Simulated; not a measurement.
The numbers below are computed, except where a source is named.
Rf6+, configuration [Rn] 5f12. Level of theory: scalar-relativistic Kohn-Sham, PBEsol, spin-polarised, spherical densities, finite nucleus; open shells are filled with parallel spins first (spin-orbit coupling, left out, can overturn this in heavy ions); Fermi nuclear charge, rms radius 5.95 fm (estimated from 0.836 A^(1/3) + 0.57 fm) (a radial shooting solver on a logarithmic mesh with Libxc functionals).

X-ray form factor f0, the Fourier transform of the density (f0(0) = 98):

sin(theta)/lambda (1/angstrom)  f0 (electrons)
0.05                                    97.313
0.1                                     95.329
0.15                                    92.255
0.2                                     88.386
0.25                                    84.045
0.3                                     79.529
0.4                                     70.837
0.5                                     63.322
0.6                                     57.126
0.8                                     47.742
1                                       40.933
1.25                                    34.570
1.5                                     29.559
2                                       21.757

Time and hardware: the run behind this took 0.34 s of wall time on one thread (processor not recorded).
